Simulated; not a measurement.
The zinc ion Zn+, configuration [Ar] 3d10 4s1.

All-electron calculation, scalar-relativistic Kohn-Sham, exchange-only B88, spin-polarised, spherical densities, finite nucleus; open shells are filled with parallel spins first; Fermi nuclear charge, rms radius 3.9283 fm. Program: a radial shooting solver on a logarithmic mesh with Libxc functionals.

Energy parts (eV):
part                   energy
total              -48834.382
kinetic             49645.940
electron-nucleus  -117461.797
Hartree             20893.346
exchange            -1911.871

Orbitals (lengths in bohr, moments of r in powers of bohr; r(90%) holds 90 % of the orbital's charge):
orbital  occ.  eigenvalue (eV)     <r^2>  r(90%)      <r>   <1/r>
1s up       1        -9537.063  0.003405  0.0899  0.05031   30.23
1s down     1        -9537.018  0.003405  0.0899  0.05031   30.23
2s down     1        -1167.015   0.06037   0.350   0.2262   6.586
2s up       1        -1166.986   0.06037   0.350   0.2262   6.586
2p down     3        -1012.962   0.04819   0.324   0.1982   6.463
2p up       3        -1012.949   0.04819   0.324   0.1982   6.463
3s down     1        -137.5999    0.5363    1.02   0.6811   2.089
3s up       1        -137.5848    0.5372    1.02   0.6816   2.088
3p up       3         -91.8675    0.6035    1.10   0.7142   1.933
3p down     3         -91.8559    0.6011    1.10   0.7131   1.935
3d up       5         -18.7618     1.120    1.61   0.9107   1.507
3d down     5         -18.5242     1.059    1.56   0.8904   1.526
4s up       1         -14.0379     6.693    3.63    2.412  0.5360
4s down     0         -12.3368     6.816    3.69    2.425  0.5379

The highest occupied level is 4s up at -14.038 eV. The density falls to 0.001 e/bohr^3 at r = 3.64 bohr. The spin density at the nucleus is 11.23 e/bohr^3 (1s 0.08, 2s 0.10, 3s -0.14, 4s 11.19). Summed over all electrons, <r^2> = 22.69 bohr^2, which gives a Langevin (diamagnetic) susceptibility term of -18 x 10^-6 cm^3/mol.

The run behind this took 0.16 s (wall time) on one thread (processor not recorded).
